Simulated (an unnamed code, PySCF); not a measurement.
Intermolecular potential of C2H7AlO ··· H3N (SMILES [CH3][Al]([CH3])[OH] and N). Monomers: optimised at B3LYP-D3(BJ) (def2-TZVP), held rigid. Orientation: lowest of the rigid-body minima from ten starts at GFN2-xTB (searched outside a hard wall at short contacts). Only R, the distance of the centres of mass, is varied, so the lowest point isn't the relaxed dimer. The shortest distances reach bonding range, where SAPT0 and rigid monomers are unreliable.

- RKS-B3LYP/6-31G* = restricted B3LYP/6-31G*, spherical d, no counterpoise correction (PySCF 2.14.0)
- CCSD(T)/aug-cc-pVDZ = CCSD(T) on RHF/aug-cc-pVDZ, frozen core, counterpoise-corrected in the unnamed code

Interaction energies in kcal/mol:

```json
[
 {"R / Å": "1.91", "RKS-B3LYP/6-31G*": "-2.77"},
 {"R / Å": "2.14", "RKS-B3LYP/6-31G*": "-14.43"},
 {"R / Å": "2.32", "RKS-B3LYP/6-31G*": "-15.96"},
 {"R / Å": "2.49", "RKS-B3LYP/6-31G*": "-15.06"},
 {"R / Å": "2.68", "RKS-B3LYP/6-31G*": "-13.13"},
 {"R / Å": "3.00", "RKS-B3LYP/6-31G*": "-9.76"},
 {"R / Å": "3.34", "RKS-B3LYP/6-31G*": "-6.96"},
 {"R / Å": "3.80", "RKS-B3LYP/6-31G*": "-4.45"},
 {"R / Å": "4.54", "RKS-B3LYP/6-31G*": "-2.23"},
 {"R / Å": "5.55", "RKS-B3LYP/6-31G*": "-0.64"},
 {"R / Å": "6.80", "RKS-B3LYP/6-31G*": "-0.13"}
]
```

Task: Estimate the CCSD(T)/aug-cc-pVDZ values at these points.

Result: 1.91: 3.11; 2.14: -10.58; 2.32: -13.06; 2.49: -12.73; 2.68: -11.22; 3.00: -8.25; 3.34: -5.69; 3.80: -3.39; 4.54: -1.50; 5.55: -0.55; 6.80: -0.20 (kcal/mol).
